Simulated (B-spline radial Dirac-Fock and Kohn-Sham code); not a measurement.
Cm: non-radiative channels of the 1s vacancy

System: neutral curium, [Rn] 5f5 6d3 7s2 (an excited configuration).

Level of theory: one-electron (LDA, Dirac) transition rates at Dirac-Fock energies; a radial finite-basis atomic code. Kinetic energies are configuration averages from the vacuum level; the two-hole energies are estimated from single-hole states. The rates lack the Breit term, which in heavy atoms raises K-L1L1 and K-L1L2.

```
transition  kinetic energy (eV)  width (meV)  share (%)
    K-L1L1              78808.4          233       10.5
    K-L1L2              79691.2          382       17.2
    K-L2L2              80461.2         22.4        1.0
    K-L1L3              84419.6          182        8.2
    K-L2L3              85230.7          393       17.7
    K-L3L3              89950.0          118        5.3
    K-L1M1              97203.6         96.2        4.3
    K-L1M2              97581.8         90.2        4.1
    K-L2M1              98069.8         63.4        2.9
    K-L1M3              98703.5         46.0        2.1
    K-L2M3              99575.3         83.7        3.8
    K-L1N1             101928.7         25.9        1.2
    K-L1N2             102107.5         24.4        1.1
    K-L1N3             102410.8         12.4        0.6
    K-L3M1             102759.2         28.9        1.3
    K-L2N1             102805.6         16.1        0.7
    K-L3M2             103143.4         70.5        3.2
    K-L2N3             103288.9         21.8        1.0
    K-L3M3             104268.8         50.4        2.3
    K-L3M4             104865.9         12.8        0.6
    K-L3N2             107669.5         17.9        0.8
    K-L3N3             107973.6         13.2        0.6
    K-M1M2             115828.3         15.2        0.7
    K-M2M3             117321.3         15.3        0.7
```

The listed channels hold 92 % of the non-radiative rate. Summed by principal shells, of 2.22 eV in all: KLL 59.9 %, KLM 26.1 %, KLN 6.9 %, KMM 2.7 %, KLO 1.8 %, KMN 1.4 %.

Values without a named source are computed, but for edge energies of neutral atoms, which are taken from tables.
